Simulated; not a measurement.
A nudged elastic band was laid between two geometries of BF₂H₄NSi (9 atoms, charge 0, multiplicity 1).

All numbers below come from UKS B3LYP-D4/def2-SVP.

```json
{
  "movable images": "5",
  "climbing image": "yes",
  "spring": "5.0 eV/Å²",
  "optimiser": "quadratic models (default)",
  "start path": "through a guess of the saddle point",
  "force threshold": "0.05 eV/Å",
  "iteration limit": "60",
  "end points": "relaxed"
}
```

Initial state:

```xyz
9
Properties=species:S:1:pos:R:3
F -2.305 0.287 1.440
B -1.485 0.064 0.410
N -0.089 0.074 0.621
Si 1.147 -0.154 -0.583
F 1.740 1.281 -1.069
H -1.959 -0.150 -0.678
H 0.210 0.275 1.576
H 2.281 -0.896 0.020
H 0.546 -0.826 -1.755
```

Final state:

```xyz
9
Properties=species:S:1:pos:R:3
F -0.978 0.122 1.557
B -0.655 -0.507 0.393
N -0.190 0.491 -0.714
Si 1.587 -0.301 -0.459
F 1.999 0.853 0.651
H -1.366 -1.403 -0.011
H -0.216 1.462 -0.391
H 0.553 -1.177 0.579
H -0.644 0.414 -1.622
```

Problem. What changes between the two ends?

Solution. Bonds broken: Si4–H9. Bonds formed: N3–H9.

Problem. What energy profile does the band end with?

Solution. The run converged. The highest image is number 4 of 0 to 6, 79.8 kcal/mol above the first end and 42.4 kcal/mol above the last; the last end lies 37.4 kcal/mol above the first. Neighbouring images differ by up to 3.2 eV, so the band resolves the path poorly. A vibrational analysis at the climbing image gives one clearly imaginary mode, 1461i cm⁻¹: a first-order saddle point. The orbitals stay closed-shell, which can raise the energy where a bond breaks towards radicals; this wasn't checked here.

| image | path coordinate (Å) | energy (kcal/mol) | Si4–H9 (Å) | N3–H9 (Å) |
| --- | --- | --- | --- | --- |
| 0 | 0.00 | 0.0 | 1.48 | 2.62 |
| 1 | 1.07 | 1.0 | 1.48 | 2.62 |
| 2 | 2.13 | 2.3 | 1.48 | 2.67 |
| 3 | 3.20 | 7.1 | 1.47 | 2.42 |
| 4 | 4.26 | 79.8 | 1.62 | 1.36 |
| 5 | 5.71 | 49.2 | 2.53 | 1.02 |
| 6 | 7.16 | 37.4 | 2.62 | 1.02 |

Problem. What is the geometry of the highest image?

Solution. 
```xyz
9
Properties=species:S:1:pos:R:3
F -2.255 0.271 1.315
B -1.358 -0.293 0.508
N -0.200 0.438 0.118
Si 1.432 -0.174 -0.881
F 2.539 0.760 -0.113
H -1.563 -1.404 0.090
H -0.100 1.395 0.466
H 1.589 -1.550 -0.301
H 0.003 0.511 -1.220
```

The run took 7.7 min on 2 threads of Arm Neoverse V1, with other jobs on the host, peak memory 0.26 GiB.
